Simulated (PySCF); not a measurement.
Spinor energies of Np(60+) (neptunium, charge +60)

Start: [Ar] 3d10 4s2 4p3; 4p1/2 filled at m_j = -1/2, +1/2; 4p3/2 filled at m_j = +3/2. Calculated with PySCF 2.14 in an uncontracted even-tempered set (16 s from 11 bohr⁻², ratio 2.8; 14 p from 14 bohr⁻², ratio 2.8; 8 d from 24 bohr⁻², ratio 2.8; 4 f from 58 bohr⁻², ratio 3): generalised Hartree-Fock with the X2C-1e Hamiltonian and a Gaussian nucleus; one run each with spin-orbit coupling (SO) switched off, then screened by Boettger's factors.

| spinor shell | electrons | ε, spin-free (eV) | ε, screened SO (eV) | weight of nominal j (screened SO) | rms radius, screened SO (bohr) |
| --- | --- | --- | --- | --- | --- |
| 1s1/2 | 2 | -123053.1 | -122959.1 | 1.000 | 0.0150 |
| 2s1/2 | 2 | -26179.2 | -26145.7 | 1.000 | 0.0608 |
| 2p1/2 | 2 | -22348.0 | -25339.8 | 1.000 | 0.0508 |
| 2p3/2 | 4 | -22348.0 | -21282.3 | 1.000 | 0.0605 |
| 3s1/2 | 2 | -9203.0 | -9188.8 | 1.000 | 0.154 |
| 3p1/2 | 2 | -8116.6 | -8838.6 | 1.000 | 0.145 |
| 3p3/2 | 4 | -8116.6 | -7846.2 | 1.000 | 0.163 |
| 3d3/2 | 4 | -7201.3 | -7314.4 | 1.000 | 0.141 |
| 3d5/2 | 6 | -7201.3 | -7112.0 | 1.000 | 0.145 |
| 4s1/2 | 2 | -4410.6 | -4405.9 | 1.000 | 0.319 |
| 4p1/2 | 2 | -4040.3 | -4265.0 | 1.000 | 0.308 |
| 4p3/2 | 1 | -4040.3 | -3940.9 | 1.000 | 0.327 |

```tsv
quantity	spin-free	screened SO
E (hartree)	-25737.49153	-25837.98588
M_J	3/2	3/2
⟨J²⟩	3.750	3.750
⟨L²⟩	0.000	2.738
⟨S²⟩	3.750	1.588
```

Each row is a mean over spinors that exchange with the open shell spreads.

Breit and QED terms are absent; they matter most for the inner s and p1/2 levels.

Densities and radii are taken from the X2C orbitals without a picture-change correction, which distorts them close to the nucleus.

Without spin-orbit coupling the j labels of p, d and f shells carry no meaning; the spin-free column gives the mean over the occupied spinors of each nl shell.

Cost: of two timed runs behind this, the shorter took 9.7 s of wall time and the longer 21 s, on one thread of Arm Neoverse N1. The hosts were shared with other jobs. Work shared with other runs, such as the integrals, isn't counted.
